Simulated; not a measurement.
Q: Charge is removed step by step from the 2p3/2 level of Ne3+, starting from [He] 2s2 2p(1/2: 2, 3/2: 1). Calculated with a radial shooting solver on a logarithmic mesh with Libxc functionals: Dirac Kohn-Sham, LDA (Slater exchange, Perdew-Wang correlation), spin-unpolarised, spherical densities, finite nucleus; Fermi nuclear charge, rms radius 3.0055 fm. At the starting occupation the eigenvalue is -80.559 eV. Estimate the energy to remove one whole electron from this level, the eigenvalue at the end, and how far E(n) bends from a straight line.

A: Delta-SCF 94.619 eV; final eigenvalue -109.14 eV; the deviation from the straight line is -3.574 eV at 0.5 electron removed, the largest on the grid computed. Slater's transition state (half an electron removed) gives 94.503 eV. Integrating minus the eigenvalue over the occupation (Janak's theorem) gives 94.619 eV. The mean slope of the eigenvalue, de/dn, is 28.6 eV per electron. Ionisation energy of Ne3+ in the NIST Atomic Spectra Database: 97.190 eV (semi-empirical).

Beside tabulated values, note that spin-unpolarised runs miss the spin-polarisation part of the exchange energy of open shells.

Timing: 11 timed runs behind this needed 0.03 s of wall time each, on one thread (processor not recorded).
